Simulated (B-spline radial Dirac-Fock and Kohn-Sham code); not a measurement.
# X-ray form factors of protactinium in several charge states

The computed values come from a radial atomic solver: configuration-average Dirac-Fock orbitals.

Configurations: Pa²⁸⁺ [Kr] 4d10 4f14 5s2 5p1; Pa²⁹⁺ [Kr] 4d10 4f14 5s2; Pa³⁰⁺ [Kr] 4d10 4f14 5s1; Pa³²⁺ [Kr] 4d10 4f13. The first column is f₀ of Pa²⁸⁺, the others are differences from it.

```
s (Å⁻¹)   Pa²⁸⁺  Δ Pa²⁹⁺  Δ Pa³⁰⁺  Δ Pa³²⁺
      0  63.000   -1.000   -2.000   -4.000
   0.05  62.883   -0.990   -1.981   -3.969
    0.1  62.534   -0.960   -1.926   -3.877
   0.15  61.959   -0.912   -1.836   -3.728
    0.2  61.171   -0.848   -1.716   -3.527
   0.25  60.184   -0.770   -1.570   -3.283
    0.3  59.016   -0.683   -1.405   -3.003
   0.35  57.687   -0.589   -1.227   -2.698
    0.4  56.221   -0.493   -1.042   -2.379
   0.45  54.641   -0.398   -0.857   -2.054
    0.5  52.969   -0.306   -0.677   -1.734
    0.6  49.444   -0.146   -0.355   -1.139
    0.7  45.817   -0.027   -0.104   -0.645
    0.8  42.227   +0.048   +0.065   -0.276
    0.9  38.780   +0.082   +0.154   -0.036
      1  35.551   +0.084   +0.177   +0.092
    1.1  32.582   +0.065   +0.155   +0.134
    1.2  29.894   +0.038   +0.107   +0.119
    1.4  25.363   -0.014   -0.001   +0.020
    1.6  21.872   -0.038   -0.067   -0.063
```
